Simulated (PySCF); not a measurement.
Intended: H₃Cl₂OSiTi (SMILES [SiH3][O][Ti]([Cl])[Cl]), doublet, geometry from GFN2-xTB (such geometries of metal compounds can be far from the true shape) (the multiplicity is a formal guess), PBE/3-21G (PySCF).

The PySCF input:
```python
from pyscf import gto, scf, dft

mol = gto.M(
    atom='''
Ti
Cl 1 2.115543
Cl 1 2.115959 2 114.616012
O  1 1.704829 2 122.558301 3 179.707781
Si 4 1.624129 2 143.856241 1 177.986582
H  5 1.468656 4 107.239135 2 176.196221
H  5 1.470566 6 111.961670 4 116.665430
H  5 1.471365 6 111.996676 7 126.930265
''',
    basis='3-21g',
    spin=3,
    verbose=5,
)

mf = dft.UKS(mol)
mf.xc = 'pbe'
mf.kernel()
mf.analyze()
```

It wrote (shortened):

```
spin_pop of  3 O 2pz       0.06100
spin_pop of  3 O 3px      -0.00001
spin_pop of  3 O 3py       0.00001
spin_pop of  3 O 3pz      -0.00002
spin_pop of  4 Si 1s        0.00000
spin_pop of  4 Si 2s        0.00000
spin_pop of  4 Si 3s       -0.00243
spin_pop of  4 Si 4s        0.00002
spin_pop of  4 Si 2px       0.00000
spin_pop of  4 Si 2py      -0.00000
spin_pop of  4 Si 2pz       0.00001
spin_pop of  4 Si 3px      -0.00165
spin_pop of  4 Si 3py      -0.00316
spin_pop of  4 Si 3pz      -0.00077
spin_pop of  4 Si 4px       0.00107
spin_pop of  4 Si 4py      -0.00003
spin_pop of  4 Si 4pz       0.00020
spin_pop of  5 H 1s        0.06166
spin_pop of  5 H 2s        0.00009
spin_pop of  6 H 1s        0.02112
spin_pop of  6 H 2s        0.00009
spin_pop of  7 H 1s        0.01004
spin_pop of  7 H 2s        0.00008
 ** Mulliken Spin Density (per atom)  **
spin density of  0 Ti =      1.97612
spin density of  1 Cl =      0.34564
spin density of  2 Cl =      0.35528
spin density of  3 O =      0.23663
spin density of  4 Si =     -0.00675
spin density of  5 H =      0.06175
spin density of  6 H =      0.02121
spin density of  7 H =      0.01012
 ** Mulliken pop alpha/beta on meta-lowdin orthogonal AOs **
 ** Mulliken pop       alpha | beta **
In total            42.00000 | 39.00000
 ** Mulliken atomic charges   ( Nelec_alpha | Nelec_beta ) **
charge of  0Ti =      0.68444  (    11.64584      9.66972 )
charge of  1Cl =     -0.29679  (     8.82122      8.47557 )
charge of  2Cl =     -0.29164  (     8.82346      8.46818 )
charge of  3O =     -0.54185  (     4.38924      4.15261 )
charge of  4Si =      0.60618  (     6.69354      6.70029 )
charge of  5H =     -0.03933  (     0.55054      0.48879 )
charge of  6H =     -0.05797  (     0.53959      0.51838 )
charge of  7H =     -0.06303  (     0.53658      0.52646 )
Dipole moment(X, Y, Z, Debye): -2.54637,  0.00668, -3.87314
```

Task: What went wrong, and how is it mended?

Result: The spin was typed as 3, another state of the same parity. The run doesn't converge: `SCF not converged.`. Mend: spin=1.
```diff
     basis='3-21g',
-    spin=3,
+    spin=1,
 )
```
The mended run converges to -2125.21259 Eh.
